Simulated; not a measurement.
Results of a calculation; reference values are marked as such.
The europium ion Eu+, 62 electrons, occupied as [Xe] 4f7 6s1. Code: a radial shooting solver on a logarithmic mesh with Libxc functionals. Model: scalar-relativistic Kohn-Sham, TASK exchange with Perdew-Wang LDA correlation, spin-polarised, spherical densities, finite nucleus; open shells are filled with parallel spins first (spin-orbit coupling, left out, can overturn this in heavy ions); meta-GGA in the generalised Kohn-Sham scheme; Fermi nuclear charge, rms radius 5.1115 fm.

Normalised radial functions P(r) = r R(r), r in bohr:

```
   r/bohr * 5p up (the largest magnitude, 0.914, reaches the edge; | marks zero)
 0.002782                             *
 0.003801                             *
 0.005192                             *
 0.007094                             |*
 0.009691                             |*
  0.01324                             | *
  0.01809                             |  *
  0.02491                             |   *
  0.03403                             |     *
  0.04649                             |      *
  0.06351                             |     *
  0.08676                             | *
   0.1185                         *   |
   0.1619                    *        |
   0.2212                      *      |
   0.3022                             | *
   0.4129                             |            *
   0.5641                             |          *
   0.7706                         *   |
    1.053        *                    |
    1.438  *                          |
    1.965         *                   |
    2.684                   *         |
    3.667                          *  |
     5.01                            *|
    6.844                             *
     9.35                             *
    12.77                             *
```

5p up: eigenvalue -32.880 eV, 3 radial nodes at r = 0.0965, 0.284, 0.720 bohr, <r> = 1.60 bohr, 90 % of the charge inside 2.34 bohr.

The calculation behind this took 0.29 s on one thread (processor not recorded).
